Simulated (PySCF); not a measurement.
Cl₃OTa, charge -1, doublet, geometry from GFN2-xTB (such geometries of metal compounds can be far from the true shape) (the multiplicity is a formal guess) (core potentials on Ta); DF-B3LYP/def2-SV(P) run with PySCF.

Starting point, a job that works:

Here is a job for PySCF.
```python
from pyscf import gto, scf, dft

mol = gto.M(
    atom='''
Ta    0.201298    0.138199   -0.123119
O     1.491866    1.122330   -0.631549
Cl    1.362621   -1.410947    1.185473
Cl   -1.448541   -1.458247   -0.441938
Cl   -1.480533    1.747597    0.082351
''',
    basis='def2-sv(p)',
    ecp={'Ta': 'def2-sv(p)'},
    charge=-1,
    spin=1,
    verbose=4,
)

mf = dft.UKS(mol)
mf.xc = 'b3lyp'
mf = mf.density_fit(auxbasis='def2-universal-jkfit')
mf.kernel()
mf.analyze()
```

It converges to -1512.69257 Eh.

Edit:
```diff
 mf.xc = 'b3lyp'
+mf.disp = 'd3-bj'
 mf = mf.density_fit(auxbasis='def2-universal-jkfit')
```

**Question.** What happens when this is run?

**Answer.** The dispersion key is misspelt. The program stops before any SCF cycle: `ValueError: Unknown dispersion version d3-bj.`.

Edit:
```diff
     atom='''
-Ta    0.201298    0.138199   -0.123119
-O     1.491866    1.122330   -0.631549
-Cl    1.362621   -1.410947    1.185473
-Cl   -1.448541   -1.458247   -0.441938
-Cl   -1.480533    1.747597    0.082351
+Ta    0.20129819    0.13819866   -0.12311877
+O     1.49186599    1.12232965   -0.63154924
+Cl    1.36262120   -1.41094733    1.18547309
+Cl   -0.04617773   -0.10126812   -0.17094161
+Cl   -1.48053262    1.74759745    0.08235076
 ''',
```

**Question.** What does the program do after this edit?

**Answer.** Atom 4 was placed far too close to atom 1. The run ends without an error, but with the wrong result: -1340.51199 Eh against -1512.69257 Eh for the correct input (172.18 Eh). Signs: nuclear repulsion 715.39 Eh in place of 376.39 Eh; <S^2> 0.76 in place of 0.75.

Edit:
```diff
     ecp={'Ta': 'def2-sv(p)'},
-    charge=-1,
+    charge=0,
     spin=1,
```

**Question.** What does the program do after this edit?

**Answer.** The charge was typed as 0. The program stops before any SCF cycle: `RuntimeError: Electron number 72 and spin 1 are not consistent`.

Edit:
```diff
 mf = dft.UKS(mol)
-mf.xc = 'b3lyp'
-mf = mf.density_fit(auxbasis='def2-universal-jkfit')
+mf0 = mf
+mf = mf0.density_fit(auxbasis='def2-universal-jkfit')
+mf0.xc = 'b3lyp'
 mf.kernel()
```

**Question.** What does the program do after this edit?

**Answer.** xc was set on the first object after density_fit() had made a second one. The run ends without an error, but with the wrong result: -1507.56811 Eh against -1512.69257 Eh for the correct input (5.12 Eh). Signs: functional in use LDA,VWN in place of b3lyp.
